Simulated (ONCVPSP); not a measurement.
## neptunium (Np), ONCV: configuration errors across variants

Np, optimised norm-conserving Vanderbilt (ONCV), made with ONCVPSP 4.0.1 (PBE, scalar-relativistic). Core [Xe] 4f14 5d10, reference 5f4 6s2 6p6 6d1 (charge +2). Waves: 6s: rc 1.50 bohr, ncon 4, nbas 7, qcut 3.8 1/bohr, 2 projectors, debl 1.8 Ha; 6p: rc 2.10 bohr, ncon 3, nbas 6, qcut 3.6 1/bohr, 2 projectors, debl 3.7 Ha; 6d: rc 2.95 bohr, ncon 3, nbas 6, qcut 3.1 1/bohr, 2 projectors, debl 2.6 Ha; 5f: rc 1.50 bohr, ncon 4, nbas 9, qcut 9.5 1/bohr, 2 projectors, debl 3 Ha. Local part: polynomial inside 1.40 bohr (lpopt 2, dvloc0 6 Ha). Core correction: none.

In the s channel the program set the typed energies aside and used -2.325, 0.250 Ha.

All-electron excitation energies from the reference (eV): (1) 5f4 6s2 6p6 6d1 7s2 -19.071; (2) 5f4 6s2 6p6 6d1 7s1 -12.254; (3) 5f4 6s2 6p6 6d0 18.348.

A true bound ghost makes a file unfit for plane-wave use even where its test errors are small: the radial tests pick states by their node count and pass the ghost by.

Errors AE − PS in meV (a dash: test not solved or not reliable):

| change | (1) | (2) | (3) | bound ghosts | GHOST(+) flags above zero |
| --- | --- | --- | --- | --- | --- |
| base | +11 | +6.5 | -6.1 | none | s |
| all radii scaled by about 0.88 (s 1.32, p 1.84, d 2.58, f 1.32 bohr); local potential polynomial inside 1.22 bohr (lpopt 2, dvloc0 6 Ha) | +12 | +7.4 | -12 | none | s |
| all radii scaled by about 0.93 (s 1.40, p 1.94, d 2.74, f 1.40 bohr); local potential polynomial inside 1.30 bohr (lpopt 2, dvloc0 6 Ha) | +12 | +7.1 | -11 | none | s |
| all radii scaled by about 1.07 (s 1.60, p 2.26, d 3.16, f 1.60 bohr); local potential polynomial inside 1.50 bohr (lpopt 2, dvloc0 6 Ha) | +8.6 | +5.7 | +1.6 | none | d |
| all radii scaled by about 1.16 (s 1.74, p 2.44, d 3.42, f 1.74 bohr); local potential polynomial inside 1.62 bohr (lpopt 2, dvloc0 6 Ha) | +4.0 | +3.9 | +17 | none | none |
| all radii scaled by about 1.22 (s 1.84, p 2.56, d 3.60, f 1.84 bohr); local potential polynomial inside 1.70 bohr (lpopt 2, dvloc0 6 Ha) | -0.1 | +2.8 | +31 | none | d |
| all radii scaled by about 1.32 (s 1.98, p 2.76, d 3.88, f 1.98 bohr); local potential polynomial inside 1.84 bohr (lpopt 2, dvloc0 6 Ha) | -7.3 | +0.3 | +53 | none | none |

Give the same row for: all radii scaled by about 0.79 (s 1.18, p 1.66, d 2.32, f 1.18 bohr); local potential polynomial inside 1.10 bohr (lpopt 2, dvloc0 6 Ha).

+11, +6.7, -12; bound ghosts: s; GHOST(+) flags above zero: p.

Timing: 7 timed runs behind this took 5.6 to 6.1 s of wall time each (median 5.8 s), on one thread (processor not recorded).
